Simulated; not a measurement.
Polarisabilities and homonuclear dispersion coefficients (atomic units). Method: scalar-relativistic Kohn-Sham, LDA (Slater exchange, VWN5 correlation), spin-polarised, spherical densities, finite nucleus; open shells are filled with parallel spins first (spin-orbit coupling, left out, can overturn this in heavy ions); Fermi nuclear charge, rms radius of each element as measured or else 0.836 A^(1/3) + 0.57 fm; computed with a radial shooting solver on a logarithmic mesh with Libxc functionals. Response by self-consistent Sternheimer equations with the Hartree and adiabatic LDA kernel, the relativistic mass of each level held fixed and spin-orbit coupling left out. For heavy and open-shell atoms this level of theory can miss by tens of per cent. "Uncoupled" leaves out the induced potential. Quadrupole and octupole values are given only where no p, d or f shell is open.

| species | configuration | alpha1 (bohr^3) | alpha1, uncoupled | alpha2 (bohr^5) | alpha3 (bohr^7) | C6 | C8 | recommended alpha1 |
|---|---|---|---|---|---|---|---|---|
| Sn2+ | [Kr] 4d10 5s2 | 14.37 | 27.31 | 52.71 | 377.2 | 80.62 | 1744 | - |
| Hs | [Rn] 5f14 6d6 7s2 | 45.77 | 96.99 | - | - | 574.2 | - | 36 +/- 4 |
| Re2+ | [Xe] 4f14 5d5 | 12.38 | 18.40 | - | - | 78.17 | - | - |
| Yb+ | [Xe] 4f14 6s1 | 53.98 | 84.18 | 751.6 | 7761 | 407.8 | 25050 | - |
| Db3+ | [Rn] 5f14 6d2 | 10.30 | 16.27 | - | - | 66.35 | - | - |
| Bh2+ | [Rn] 5f14 6d4 7s1 | 19.39 | 32.69 | - | - | 167.6 | - | - |
| Pd+ | [Kr] 4d9 | 12.31 | 19.30 | - | - | 75.81 | - | - |
| Pm | [Xe] 4f5 6s2 | 181.3 | 359.3 | - | - | 2938 | - | 200 +/- 20 |
| I3+ | [Kr] 4d10 5s2 5p2 | 9.846 | 16.87 | - | - | 55.84 | - | - |

Recommended values: Schwerdtfeger and Nagle, table of static dipole polarisabilities (2023 update), measured or computed.

Run times: 9 timed runs behind this needed 1 to 3.8 s of wall time each (median 1.6 s), on one thread (processor not recorded).
